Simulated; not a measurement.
Values are calculated unless marked as measured or tabulated.
Fm, configuration [Rn] 5f12 7s2.

Code: a radial shooting solver on a logarithmic mesh with Libxc functionals. Model: scalar-relativistic Kohn-Sham, PBEsol, spin-polarised, spherical densities, finite nucleus; open shells are filled with parallel spins first (spin-orbit coupling, left out, can overturn this in heavy ions); Fermi nuclear charge, rms radius 5.89 fm (estimated from 0.836 A^(1/3) + 0.57 fm).

Energy parts (Ry):
part                        energy
total                  -69369.4811
kinetic                 84743.0814
electron-nucleus      -178556.4250
Hartree                 25528.8367
exchange-correlation    -1084.9741

Orbitals (lengths in bohr, moments of r in powers of bohr; <r^-3> diverges for s and p1/2):
orbital  occ.  eigenvalue (Ry)  <r^-3>
1s up       1        -10474.65       -
1s down     1        -10474.65       -
2s up       1        -2024.134       -
2s down     1        -2024.133       -
2p up       3        -1627.480   68300
2p down     3        -1627.479   68300
3s up       1        -524.2647       -
3s down     1        -524.2441       -
3p up       3        -416.2176   17130
3p down     3        -416.1957   17130
3d up       5        -334.1571    1750
3d down     5        -334.1396    1750
4s up       1        -139.6962       -
4s down     1        -139.6824       -
4p up       3        -104.5196    4705
4p down     3        -104.5077    4705
4d up       5        -73.26547   445.4
4d down     5        -73.25210   445.4
4f up       7        -41.64997   102.8
4f down     7        -41.62970   102.8
5s up       1        -32.05871       -
5s down     1        -31.99729       -
5p up       3        -20.76917    1216
5p down     3        -20.69229    1219
5d up       5        -10.07323   96.58
5d down     5         -9.98544   96.80
5f up       7         -0.40855   11.37
5f down     5         -0.32673   11.23
6s up       1         -4.43703       -
6s down     1         -4.36183       -
6p up       3         -1.86159   176.9
6p down     3         -1.81006   173.6
7s up       1         -0.30167       -
7s down     1         -0.29588       -

The highest occupied level is 7s down at -4.026 eV. The density falls to 0.001 e/bohr^3 at r = 5.01 bohr. Spin moment in Bohr magnetons: 2. Summed over all electrons, <r^2> = 87.45 bohr^2, which gives a Langevin (diamagnetic) susceptibility term of -69.3 x 10^-6 cm^3/mol. The spin density at the nucleus is 0.76 e/bohr^3 (1s 0.02, 2s -1.65, 3s -9.64, 4s 8.29, 5s -31.12, 6s 27.69, 7s 7.16). The electron density at the nucleus is 1.366e+07 e/bohr^3 (large components only). For comparison, the ionisation energy in NIST's Atomic Spectra Database is 6.5 eV (semi-empirical). In exact Kohn-Sham theory the highest level is minus the ionisation energy, but local and semilocal functionals leave it too shallow, through self-interaction and a potential that decays too fast; potentials with the right tail come closer.

Run time: the run behind this took 0.34 s of wall time on one thread (processor not recorded).
